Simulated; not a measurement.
Calculated with an electronic-structure code (gas phase, PBE0-D4/def2-TZVP geometries, no zero-point term in ΔE). CCSD(T)/CBS is the MP2 limit (def2-TZVPP, def2-QZVPP) plus CCSD(T) − MP2 in def2-TZVPP, frozen cores. This one scheme is used for every species. Functionals use def2-TZVPP. HSE06 is defined as in plane-wave codes. For Se outer-core shells are correlated without core-valence functions, which leaves a few kJ/mol of doubt a bond. Scalar relativity is left out up to krypton. Each species was taken in one conformer, which may not be the lowest.

Reaction (hydrogenolysis of a C–S bond): `NC(S)[SeH]` + H₂ → `NC[SeH]` + H₂S

```
             level  ΔE (kJ/mol)
       LDA (SPW92)        -45.2
          HSE06-D4        -56.5
           ωB97X-V        -61.6
           r2SCANh        -56.8
         CAM-B3LYP        -71.7
     CCSD/def2-SVP        -72.0
     HF/def2-TZVPP        -92.7
SCS-MP2/def2-TZVPP        -59.4
```

(1) What does CCSD(T)/CBS give? (Best estimate.)

(2) What do rigid-rotor, harmonic-oscillator terms from PBE0-D4/def2-TZVP frequencies (298.15 K, 1 bar) make of the CCSD(T)/CBS value? (An estimate is asked.)

Largest T1 diagnostic among the species: 0.010.

Answers

(1) The program gave: -57.2 kJ/mol. The listed levels differ from it by 12.0, 0.7, -4.4, 0.4, -14.5, -14.8, -35.5, -2.2 kJ/mol.

(2) Computed: ΔZPE = +13.4 kJ/mol, ΔH = -45.6 kJ/mol, ΔS = 46 J/(mol·K), ΔG = -59.2 kJ/mol.

At CCSD(T), def2-SVP lies −7.8 kJ/mol from the extrapolated value and def2-TZVPP −4.8 kJ/mol. From PBE to PBE0 (25 % exact exchange), in def2-TZVPP and without D4, ΔE moves by −8.4 kJ/mol. In def2-TZVPP, CCSD(T) changes the Hartree–Fock value by +30.7 kJ/mol (the triples alone add +8.4 kJ/mol) and MP2 changes it by +40.8 kJ/mol.

CCSD(T)/CBS has its own doubt, a few kJ/mol and more with outer-core shells, so smaller differences from it don't rank the levels.

Wall-clock times of runs on species here (2 to 9 atoms): PBE0-D4/def2-TZVPP single point (4 runs), 0.05 to 3.4 s each; wB97X-V/def2-TZVPP single point (4 runs), 0.15 to 9 s each; MP2/def2-QZVPP single point (2 runs), 15 to 23 s each; PBE0-D4/def2-TZVP vibrational analysis (4 runs), 0.15 s to 1.9 min each. They ran on 2 to 4 threads of Arm Neoverse V1 or Arm Neoverse V2 (where recorded). Some hosts were shared with other jobs. The program was a development build.
